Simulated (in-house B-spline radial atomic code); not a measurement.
The outermost shell (largest non-relativistic mean radius) with and without relativity; Dirac values are averaged over j. Computed with an all-electron radial atomic-structure program (B-spline basis): non-relativistic Hartree-Fock and Dirac-Hartree-Fock, averages of the configuration (point nuclei without relativity, finite nuclei with it).

For ions that NIST doesn't list, the configuration is carried over from the isoelectronic series.

```tsv
ion	configuration	outermost shell	radius non-relativistic (bohr)	radius Dirac (bohr)	radius change (%)	level non-relativistic (eV)	level Dirac (eV)	spin-orbit splitting (eV)
Se2+	[Ar] 3d10 4s2 4p2	4p	2.0139	2.0054	-0.42343	-30.512	-30.56	0.49565
Rh2+	[Kr] 4d7	?	?	?	?	?	?	?
Pd2+	[Kr] 4d8	4d	1.3496	1.361	0.84339	-34.684	-34.151	0.56297
Cd2+	[Kr] 4d10	4d	1.2309	1.2405	0.78125	-38.677	-38.068	0.80101
Sb2+	[Kr] 4d10 5s2 5p1	?	?	?	?	?	?	?
Tm2+	[Xe] 4f13	5p	1.5363	1.4779	-3.7994	-45.544	-47.742	6.0758
No2+	[Rn] 5f14	6p	1.6898	1.5377	-9.001	-42.476	-49.247	18.584
Fl2+	[Rn] 5f14 6d10 7s2	7s	2.7728	2.1077	-23.987	-23.869	-34.257	-
```

(1) Fill in the row of Rh2+.

(2) Fill in the row of Sb2+.

Results:

(1) outermost shell: 4d; radius non-relativistic (bohr): 1.4199; radius Dirac (bohr): 1.4325; radius change (%): 0.8817; level non-relativistic (eV): -32.686; level Dirac (eV): -32.188; spin-orbit splitting (eV): 0.46307.

(2) outermost shell: 5p; radius non-relativistic (bohr): 2.559; radius Dirac (bohr): 2.5312; radius change (%): -1.0872; level non-relativistic (eV): -24.102; level Dirac (eV): -24.23; spin-orbit splitting (eV): 0.81526.

Run times: 16 timed runs behind this took 0.05 to 2.1 s of wall time each (median 0.68 s), on one thread (processor not recorded).
